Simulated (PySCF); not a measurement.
Job file and geometry (Å, from GFN2-xTB) of an NMR shielding run on `O=[CH][Ge@H]1[CH2]CC[S]1`, C4H8GeOS, GIAO PBE0/pcSseg-1 NMR shielding, non-relativistic, gas phase in PySCF; density fitting, a coarse starting grid and PySCF grid level 2 are the driver's defaults:

```
$ OMP_NUM_THREADS=1 python probes_run.py task.json out

{"job": {"kind": "nmr", "xc": "PBE0", "basis": "pcSseg-1"}, "charge": 0, "multiplicity": 1}
O      1.994698     2.225263     0.762564
C      2.454064     1.214433     0.318035
Ge     1.290514    -0.423695     0.006608
C     -0.409470    -0.350108     1.067302
C     -1.547462    -0.624269     0.090714
C     -1.321152     0.141730    -1.201646
S      0.272129    -0.349762    -1.971390
H      3.517002     1.153131     0.020629
H      2.129256    -1.703033     0.094207
H     -0.493519     0.658285     1.478005
H     -0.412909    -1.055653     1.896210
H     -2.506981    -0.324853     0.519912
H     -1.592234    -1.692227    -0.136121
H     -2.086490    -0.077631    -1.943195
H     -1.291861     1.216379    -1.023745
```

Q: What does the program print?

A: 
```
coarse grid: 59408 points
cycle   1  E = -2706.5599425019  dE =  1.675e-01  |g| = 1.147e+00  |ddm| = 3.668e+00
cycle   2  E = -2706.0051653227  dE =  5.548e-01  |g| = 1.999e+00  |ddm| = 2.194e+00
cycle   3  E = -2706.7048418547  dE = -6.997e-01  |g| = 3.900e-01  |ddm| = 1.812e+00
cycle   4  E = -2706.7308495638  dE = -2.601e-02  |g| = 1.037e-01  |ddm| = 2.755e-01
cycle   5  E = -2706.7322271253  dE = -1.378e-03  |g| = 1.980e-02  |ddm| = 8.673e-02
cycle   6  E = -2706.7323305644  dE = -1.034e-04  |g| = 5.655e-03  |ddm| = 3.208e-02
cycle   7  E = -2706.7323384448  dE = -7.880e-06  |g| = 1.656e-03  |ddm| = 7.216e-03
final grid: 123800 points
cycle   8  E = -2706.7323610991  dE =  8.986e-07  |g| = 2.760e-03  |ddm| = 4.168e-03
cycle   9  E = -2706.7323569980  dE =  4.101e-06  |g| = 5.329e-03  |ddm| = 5.261e-03
cycle  10  E = -2706.7323626541  dE = -5.656e-06  |g| = 5.300e-04  |ddm| = 3.499e-03
cycle  11  E = -2706.7323627140  dE = -5.991e-08  |g| = 3.854e-05  |ddm| = 4.009e-04
cycle  12  E = -2706.7323627144  dE = -3.647e-10  |g| = 1.213e-05  |ddm| = 5.337e-05
converged SCF energy = -2706.7323627144

GIAO shielding tensors (ppm)
atom      isotropic    diamagn.    paramagn.     s11        s22        s33       span
  0 O     -547.544     401.236    -948.780  -1511.061   -517.739    386.169   1897.230
  1 C      -50.662     251.223    -301.885   -159.090    -78.632     85.735    244.825
  2 Ge    1381.690    2756.654   -1374.964   1303.946   1378.319   1462.805    158.859
  3 C      171.073     250.183     -79.110    146.659    170.144    196.417     49.758
  4 C      152.954     247.589     -94.636    137.055    148.118    173.688     36.633
  5 C      145.639     250.753    -105.114    108.552    162.339    166.026     57.474
  6 S      623.046    1056.993    -433.946    499.152    564.954    805.033    305.882
  7 H       19.298      26.267      -6.969     12.485     19.237     26.172     13.688
  8 H       25.913      28.639      -2.726     19.516     20.186     38.037     18.520
  9 H       30.321      31.366      -1.045     24.455     27.594     38.913     14.458
 10 H       30.295      30.235       0.060     24.617     27.288     38.981     14.364
 11 H       29.358      29.311       0.047     23.596     26.911     37.568     13.972
 12 H       30.581      30.385       0.197     26.057     27.467     38.220     12.162
 13 H       28.803      29.586      -0.782     21.927     26.865     37.618     15.692
 14 H       29.237      31.232      -1.995     23.562     26.660     37.489     13.927
```

Relativistic effects, spin–orbit coupling among them, are left out; they matter for Ge and for the light atoms bonded to it.

Size and cost of the density-fitted run: 190 basis functions, 68 s wall time on 1 thread of an Arm Neoverse N1, shared host; peak memory 0.84 GiB.
